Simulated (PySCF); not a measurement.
The dipole of `C=CC1=CCCCN1C1CC1` from its density and from atomic charges.

Coordinates (PBE0-D3(BJ)/def2-SVP, Å) and charges (e) from the PBE0/pcSseg-1 density (PySCF):

```csv
atom,x,y,z,Mulliken,IAO,Hirshfeld,ESP-fitted
C1,2.820,-1.444,0.053,-0.1418,-0.3091,-0.0980,-0.3664
C2,1.665,-1.120,-0.536,-0.2000,-0.1406,-0.0431,-0.2182
C3,0.899,0.108,-0.253,+0.2534,+0.0788,+0.0345,+0.0418
C4,1.535,1.298,-0.110,-0.2393,-0.2468,-0.0948,-0.2754
C5,0.821,2.581,0.182,-0.1474,-0.2555,-0.0738,-0.0927
C6,-0.623,2.318,0.591,-0.2280,-0.2538,-0.0706,+0.0464
C7,-1.235,1.239,-0.289,+0.0226,-0.1430,-0.0220,-0.0310
N8,-0.490,0.004,-0.172,-0.6958,-0.2009,-0.0585,-0.0167
C9,-1.163,-1.193,-0.541,-0.0687,-0.0409,+0.0028,+0.0594
C10,-1.012,-2.411,0.321,-0.1846,-0.2839,-0.0896,-0.2520
C11,-2.303,-1.653,0.322,-0.1974,-0.2904,-0.0909,-0.4119
H12,3.372,-2.339,-0.246,+0.1174,+0.1475,+0.0453,+0.1648
H13,3.246,-0.828,0.850,+0.1232,+0.1471,+0.0426,+0.1706
H14,1.251,-1.793,-1.294,+0.1267,+0.1454,+0.0427,+0.1627
H15,2.618,1.313,-0.239,+0.0843,+0.1428,+0.0317,+0.1458
H16,0.851,3.245,-0.703,+0.1273,+0.1318,+0.0336,+0.0545
H17,1.345,3.138,0.979,+0.1293,+0.1390,+0.0399,+0.0576
H18,-0.658,1.967,1.636,+0.1234,+0.1344,+0.0340,+0.0148
H19,-1.226,3.237,0.535,+0.1187,+0.1337,+0.0416,+0.0084
H20,-2.275,1.040,0.008,+0.1208,+0.1388,+0.0404,+0.0335
H21,-1.261,1.587,-1.344,+0.1025,+0.1105,+0.0272,+0.0316
H22,-1.282,-1.377,-1.622,+0.1124,+0.1154,+0.0344,+0.0687
H23,-0.365,-2.310,1.195,+0.1458,+0.1585,+0.0456,+0.1410
H24,-0.969,-3.386,-0.171,+0.1286,+0.1455,+0.0487,+0.1311
H25,-3.175,-2.090,-0.168,+0.1293,+0.1465,+0.0480,+0.1656
H26,-2.526,-1.048,1.205,+0.1374,+0.1490,+0.0482,+0.1659
```

Q: What dipole does each set of charges give (1 e·Å = 4.803 D), and what does the density give?

A: The full density gives (-1.12, -0.23, -0.20) D, 1.16 D in size; dipole vectors point from the negative to the positive end.

```csv
scheme,μx,μy,μz,size (D),share of the full size (%),angle to the full dipole (°)
Mulliken,-0.34,0.07,0.48,0.59,51,67
IAO,-1.21,-0.29,-0.15,1.26,108,4
Hirshfeld,-0.95,-0.35,-0.09,1.02,88,9
ESP-fitted,-1.13,-0.21,-0.17,1.16,100,2
```

Q: Which set comes closest?

A: Length of the difference vector: ESP-fitted 0.03 D, IAO 0.12 D, Hirshfeld 0.23 D, Mulliken 1.08 D. Closest: ESP-fitted. 

Q: What is left for the Hirshfeld atoms' own dipoles?

A: The shares of the density sum to the whole, so what Σ q r misses lies in dipoles about the nuclei. The atomic dipoles sum to (-1.12, -0.23, -0.20) − (-0.95, -0.35, -0.09) = (-0.17, 0.12, -0.11) D, 0.23 D in size.

Q: With the origin at the mean of the coordinates, (-0.005, 0.003, 0.007) Å, which are the largest single terms, by size, of the ESP-fitted dipole along the direction of the full one?

A: C11 -4.93, C1 +4.30, H25 +2.79, H13 -2.55, C4 +2.28 D; all 26 atoms together +1.16 D. The single terms depend on the origin, their sum doesn't.

Q: Give the size of the full dipole in other units.

A: 1.16 D = 0.457 au = 0.242 e·Å = 3.87 × 10⁻³⁰ C·m.

The structure is a single PBE0-D3(BJ)/def2-SVP conformer in the gas phase; no vibrational or solvent corrections.

Timing: the PBE0/pcSseg-1 NMR shielding run behind this (26 atoms in its input) took 38 s of wall time on 2 threads of AMD EPYC 7B13, with a peak memory of 2 GiB. The host was shared, so the time is rough.
